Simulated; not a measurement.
CH₄AlNO, SMILES `N=C[O][AlH2]`. Total charge 0; spin multiplicity 1. Geometry: relaxed with PBE0-D4/def2-TZVP. It is one conformer, not always the lowest.

```xyz
8

N    -0.341   -1.602   -1.032
C     0.578   -1.144   -0.304
O     0.766    0.115    0.113
Al   -0.199    1.411    0.668
H    -1.008   -0.878   -1.302
H     1.364   -1.815    0.047
H     0.582    2.751    0.926
H    -1.742    1.163    0.883
```

Question: What is the dipole moment at PBE/def2-TZVPP? (Estimate.)

Answer: The calculation gave: 2.32 D, with components (0.02, 2.04, 1.09) D in this frame, pointing from negative to positive charge.

Question: And with r2SCAN, B3LYP, ωB97M-V? (Best estimate.)

Answer: The calculation gave: r2SCAN 2.38 D, B3LYP 2.41 D, ωB97M-V 2.43 D.

Question: Give the Mulliken charges with PBE, r2SCAN, B3LYP in def2-TZVPP. (Estimate.)

Answer: Computed: 
| atom | PBE | r2SCAN | B3LYP |
| --- | --- | --- | --- |
| N1 | -0.25 | -0.33 | -0.27 |
| C2 | 0.06 | 0.19 | 0.10 |
| O3 | -0.25 | -0.34 | -0.32 |
| Al4 | 0.41 | 0.55 | 0.51 |
| H5 | 0.14 | 0.14 | 0.13 |
| H6 | 0.10 | 0.08 | 0.11 |
| H7 | -0.10 | -0.14 | -0.13 |
| H8 | -0.11 | -0.15 | -0.13 |

B3LYP here is the variant with VWN-RPA as its local correlation; programs differ in this.

Wall-clock times of runs on this molecule (8 atoms): PBE0-D4/def2-TZVPP single point, 2.8 s; B97M-V/def2-TZVPP single point, 9 s; wB97M-V/def2-TZVPP single point, 11 s; PBE0-D4/def2-TZVP vibrational analysis, 99 s; PBE0-D4/def2-TZVP relaxation, 1.9 min. They ran on 2 threads of Arm Neoverse V1. The hosts were shared with other jobs. The program was a development build.
